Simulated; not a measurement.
Relaxation of the cluster MgC4⁺ with UKS PBE0-D4/def2-SVP.

```sh
$ dft run in.yaml --threads 4 --pin off --events-out ev --progress --plain --max-ram 3916MiB
```

```yaml
crystal:
  periodic: [false, false, false]
  atoms:
    - {symbol: Mg, position_ang: [0.022720, 0.027760, -0.079480]}
    - {symbol: C, position_ang: [-0.465140, 3.058070, 0.996590]}
    - {symbol: C, position_ang: [-0.272550, 1.961050, 0.589850]}
    - {symbol: C, position_ang: [0.429220, -3.092880, -0.902270]}
    - {symbol: C, position_ang: [0.285750, -1.953990, -0.604690]}
basis:
  gaussian: {orbitals: def2-SVP}
total_charge: 1
magnetization: {spin_polarized: true, initial_magnetization: 1}
hamiltonian: {xc: pbe0, dispersion: d4}
scf: {omitted_lower_state_checks: [starts]}
output: {orbitals: {seedname: orbitals}}
relax: {f_tol: 0.02, max_steps: 100}
```

It took 67 s on 4 threads of Arm Neoverse V1 on a shared host.

Positions (Å) and forces (eV/Å) at steps 1, 2, 4, 5 of 5:

```xyz
5
step=1 energy=-9558.8021 eV
Mg    0.023    0.028   -0.079    0.001   -0.012    0.044
C    -0.465    3.058    0.997   -1.153    6.660    2.455
C    -0.273    1.961    0.590    1.160   -6.729   -2.497
C     0.429   -3.093   -0.902    0.873   -6.894   -1.801
C     0.286   -1.954   -0.605   -0.881    6.974    1.798
5
step=2 energy=-9559.2635 eV
Mg    0.018    0.022   -0.063   -0.003   -0.010    0.030
C    -0.470    3.121    1.006   -0.016    0.141    0.041
C    -0.274    1.956    0.589    0.020   -0.168   -0.063
C     0.441   -3.149   -0.928    0.021   -0.144   -0.040
C     0.285   -1.949   -0.604   -0.022    0.180    0.032
5
step=4 energy=-9559.2650 eV
Mg    0.003    0.004   -0.013    0.002   -0.001    0.002
C    -0.459    3.133    0.977    0.013   -0.058   -0.024
C    -0.278    1.951    0.594   -0.015    0.058    0.024
C     0.450   -3.140   -0.956   -0.006    0.054    0.014
C     0.283   -1.948   -0.602    0.006   -0.052   -0.016
5
step=5 energy=-9559.2652 eV
Mg    0.001    0.001   -0.004    0.000    0.000    0.001
C    -0.455    3.136    0.968    0.001   -0.002   -0.002
C    -0.281    1.950    0.599   -0.001    0.001    0.001
C     0.453   -3.138   -0.963    0.000    0.002    0.000
C     0.282   -1.949   -0.601    0.000   -0.001    0.000
```

The charge 1 doublet is spin-contaminated (final ⟨S²⟩ up to 1.80, 0.75 for a pure state). Another isomer (doublet) lies 4.99 eV lower at PBE0-D4/def2-TZVP; other spin states weren't run for this one.
